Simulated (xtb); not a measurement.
xtb input (GFN1-xTB):

```bash
xtb mol.xyz --gfn 1 --opt tight --chrg 0 --uhf 1
```
mol.xyz:
```
2

Be    -0.00000000    -0.00000000    -0.95051621
F      0.00000000     0.00000000     0.42245165
```

Output:

```
-----------------------------------------------------------
     |                   =====================                   |
     |                           x T B                           |
     |                   =====================                   |
     |                         S. Grimme                         |
     |          Mulliken Center for Theoretical Chemistry        |
     |                    University of Bonn                     |
      -----------------------------------------------------------

   xtb is free software: you can redistribute it and/or modify it under
   the terms of the GNU Lesser General Public License as published by
   the Free Software Foundation, either version 3 of the License, or
   (at your option) any later version.

   xtb is distributed in the hope that it will be useful,
   but WITHOUT ANY WARRANTY; without even the implied warranty of
   MERCHANTABILITY or FITNESS FOR A PARTICULAR PURPOSE.  See the
   GNU Lesser General Public License for more details.

   Cite this work as:
   * C. Bannwarth, E. Caldeweyher, S. Ehlert, A. Hansen, P. Pracht,
     J. Seibert, S. Spicher, S. Grimme, WIREs Comput. Mol. Sci., 2020, 11,
     e01493. DOI: 10.1002/wcms.1493

   for GFN2-xTB:
   * C. Bannwarth, S. Ehlert and S. Grimme., J. Chem. Theory Comput., 2019,
     15, 1652-1671. DOI: 10.1021/acs.jctc.8b01176
   for GFN1-xTB:
   * S. Grimme, C. Bannwarth, P. Shushkov, J. Chem. Theory Comput., 2017,
     13, 1989-2009. DOI: 10.1021/acs.jctc.7b00118
   for GFN0-xTB:
   * P. Pracht, E. Caldeweyher, S. Ehlert, S. Grimme, ChemRxiv, 2019, preprint.
     DOI: 10.26434/chemrxiv.8326202.v1
   for GFN-FF:
   * S. Spicher and S. Grimme, Angew. Chem. Int. Ed., 2020, 59, 15665-15673.
     DOI: 10.1002/anie.202004239

   for ALPB and GBSA implicit solvation:
   * S. Ehlert, M. Stahn, S. Spicher, S. Grimme, J. Chem. Theory Comput.,
     2021, 17, 4250-4261. DOI: 10.1021/acs.jctc.1c00471

   for ddCOSMO and CPCM-X implicit solvation:
   * M. Stahn, S. Ehlert, S. Grimme, J. Phys. Chem. A,
     2023, XX, XXXX-XXXX. DOI: 10.1021/acs.jpca.3c04382

   for DFT-D4:
   * E. Caldeweyher, C. Bannwarth and S. Grimme, J. Chem. Phys., 2017,
     147, 034112. DOI: 10.1063/1.4993215
   * E. Caldeweyher, S. Ehlert, A. Hansen, H. Neugebauer, S. Spicher,
     C. Bannwarth and S. Grimme, J. Chem. Phys., 2019, 150, 154122.
     DOI: 10.1063/1.5090222
   * E. Caldeweyher, J.-M. Mewes, S. Ehlert and S. Grimme, Phys. Chem. Chem. Phys.
     2020, 22, 8499-8512. DOI: 10.1039/D0CP00502A

   for sTDA-xTB:
   * S. Grimme and C. Bannwarth, J. Chem. Phys., 2016, 145, 054103.
     DOI: 10.1063/1.4959605

   in the mass-spec context:
   * V. Asgeirsson, C. Bauer and S. Grimme, Chem. Sci., 2017, 8, 4879.
[...]
         #    Occupation            Energy/Eh            Energy/eV
      -------------------------------------------------------------
         1        2.0000           -0.7627042             -20.7542
         2        2.0000           -0.4834152             -13.1544
         3        2.0000           -0.4834152             -13.1544
         4        2.0000           -0.4833196             -13.1518
         5        1.0000           -0.3335892              -9.0774 (HOMO)
         6                         -0.1766147              -4.8059 (LUMO)
         7                         -0.1766147              -4.8059
         8                          0.1543941               4.2013
      -------------------------------------------------------------
                  HL-Gap            0.1569745 Eh            4.2715 eV
             Fermi-level           -0.3317781 Eh           -9.0281 eV

 SCC (total)                   0 d,  0 h,  0 min,  0.000 sec
 SCC setup                      ...        0 min,  0.000 sec (  8.421%)
 Dispersion                     ...        0 min,  0.000 sec (  1.588%)
 classical contributions        ...        0 min,  0.000 sec (  0.626%)
 integral evaluation            ...        0 min,  0.000 sec ( 33.173%)
 iterations                     ...        0 min,  0.000 sec ( 18.105%)
 molecular gradient             ...        0 min,  0.000 sec ( 28.710%)
 printout                       ...        0 min,  0.000 sec (  7.706%)

         :::::::::::::::::::::::::::::::::::::::::::::::::::::
         ::                     SUMMARY                     ::
         :::::::::::::::::::::::::::::::::::::::::::::::::::::
         :: total energy              -5.896499751033 Eh    ::
         :: gradient norm              0.000050631448 Eh/a0 ::
         :: HOMO-LUMO gap              4.271493569843 eV    ::
         ::.................................................::
         :: SCC energy                -5.918010826511 Eh    ::
         :: -> electrostatic           0.034285043011 Eh    ::
         :: repulsion energy           0.021645554883 Eh    ::
         :: dispersion energy         -0.000134479406 Eh    ::
         :: halogen bond corr.         0.000000000000 Eh    ::
         :: add. restraining           0.000000000000 Eh    ::
         :: total charge              -0.000000000000 e     ::
         :::::::::::::::::::::::::::::::::::::::::::::::::::::

           -------------------------------------------------
          |                Property Printout                |
           -------------------------------------------------

    * Orbital Energies and Occupations

         #    Occupation            Energy/Eh            Energy/eV
      -------------------------------------------------------------
         1        2.0000           -0.7627042             -20.7542
         2        2.0000           -0.4834152             -13.1544
         3        2.0000           -0.4834152             -13.1544
         4        2.0000           -0.4833196             -13.1518
         5        1.0000           -0.3335892              -9.0774 (HOMO)
         6                         -0.1766147              -4.8059 (LUMO)
         7                         -0.1766147              -4.8059
         8                          0.1543941               4.2013
      -------------------------------------------------------------
                  HL-Gap            0.1569745 Eh            4.2715 eV
             Fermi-level           -0.3317781 Eh           -9.0281 eV

  Mulliken/CM5 charges         n(s)   n(p)   n(d)
     1Be    0.41905  0.58010   0.943  0.638  0.000
     2F    -0.41905 -0.58010   1.814  5.605  0.000

Wiberg/Mayer (AO) data.
largest (>0.10) Wiberg bond orders for each atom

 ---------------------------------------------------------------------------
     #   Z sym  total        # sym  WBO       # sym  WBO       # sym  WBO
 ---------------------------------------------------------------------------
     1   4 Be   1.035 --     2 F    1.035
     2   9 F    1.035 --     1 Be   1.035
 ---------------------------------------------------------------------------

Topologies differ in total number of bonds
Writing topology from bond orders to xtbtopo.mol

 dipole moment from electron density (au)
     X       Y       Z
   0.0000  -0.0000  -0.8246  total (Debye):    2.096

           -------------------------------------------------
          |                Geometry Summary                 |
           -------------------------------------------------

      molecular mass/u    :       28.0105862
   center of mass at/Å    :        0.0000000       0.0000000      -0.0177297
  moments of inertia/u·Å² :        0.1529548E-62   0.1166984E+02   0.1166984E+02
rotational constants/cm⁻¹ :        0.1102132E+65   0.1444547E+01   0.1444547E+01

 * 1 selected distances

     #   Z          #   Z                                           value/Å
     0   0          0   0                                         0.0000000 (max)

 * 0 distinct bonds (by element types)

   Z      Z             #   av. dist./Å        max./Å        min./Å

optimized geometry written to: xtbopt.xyz

           -------------------------------------------------
          | TOTAL ENERGY               -5.896499751033 Eh   |
          | GRADIENT NORM               0.000050631448 Eh/α |
          | HOMO-LUMO GAP               4.271493569843 eV   |
           -------------------------------------------------

------------------------------------------------------------------------
------------------------------------------------------------------------
 total:
 SCF:
 ANC optimizer:
Note: The following floating-point exceptions are signalling: IEEE_DENORMAL
normal termination of xtb
```
